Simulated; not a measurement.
Reactions of `CNB(C)O`.

Calculated with an electronic-structure code (gas phase, PBE0-D4/def2-TZVP geometries, no zero-point term in ΔE). CBS: MP2 limit from def2 TZ/QZ plus the TZ coupled-cluster correction, frozen cores. This one scheme is used for every species. DFT in def2-TZVPP. Elements past krypton have def2 core potentials. For Ge, Sn outer-core shells are correlated without core-valence functions, which leaves a few kJ/mol of doubt a bond. Scalar relativity is left out up to krypton. Each species was taken in one conformer, which may not be the lowest.

```json
{"reaction": "`CNB(C)O` → `COBCN`", "CCSD(T)/CBS(def2) (kJ/mol)": "212"}
{"reaction": "`CNB(C)O` → `CBOCN`", "CCSD(T)/CBS(def2) (kJ/mol)": "172"}
{"reaction": "`CNB(C)O` → `CB(O)CN`", "CCSD(T)/CBS(def2) (kJ/mol)": "112"}
{"reaction": "`CNB(C)O` + H₂ → `CNBO` + CH₄", "CCSD(T)/CBS(def2) (kJ/mol)": "-30"}
{"reaction": "`CNB(C)O` + `CB(Cl)Cl` → `CNBO` + `CCB(Cl)Cl`", "CCSD(T)/CBS(def2) (kJ/mol)": "44"}
{"reaction": "`CNB(C)O` + `[OH][SnH2][OH]` → `C[O][SnH2][OH]` + `CB(N)O`", "CCSD(T)/CBS(def2) (kJ/mol)": "?"}
{"reaction": "`CNB(C)O` → `CBO` + `C=N`", "CCSD(T)/CBS(def2) (kJ/mol)": "?"}
{"reaction": "`CNB(C)O` + H₂ → `CBNC` + H₂O", "CCSD(T)/CBS(def2) (kJ/mol)": "?"}
{"reaction": "`CNB(C)O` + `[CH3][Ge]([NH2])([F])[F]` → `CNB(C)N` + `[CH3][Ge]([OH])([F])[F]`", "CCSD(T)/CBS(def2) (kJ/mol)": "0"}
{"reaction": "`CNB(C)O` + H₂S → `CB(O)S` + CH₃NH₂", "CCSD(T)/CBS(def2) (kJ/mol)": "39"}
```

Q: Fill in the missing values. (An estimate is asked.)

A: the program gave: `CNB(C)O` + `[OH][SnH2][OH]` → `C[O][SnH2][OH]` + `CB(N)O`: +24.4 kJ/mol; `CNB(C)O` → `CBO` + `C=N`: +231.0 kJ/mol; `CNB(C)O` + H₂ → `CBNC` + H₂O: +81.4 kJ/mol.

Largest T1 diagnostic: 0.014, for `[OH][SnH2][OH]`.

Wall-clock times of runs on species here (2 to 14 atoms): PBE0-D4/def2-TZVPP single point (22 runs), 0.05 to 3.4 s each; PBE0-D4/def2-TZVP vibrational analysis (16 runs), 0.15 s to 3.1 min each. They ran on 2 to 4 threads of various AMD EPYC, Arm Neoverse and Intel Xeon processors (where recorded). Some hosts were shared, and the program was a development build.
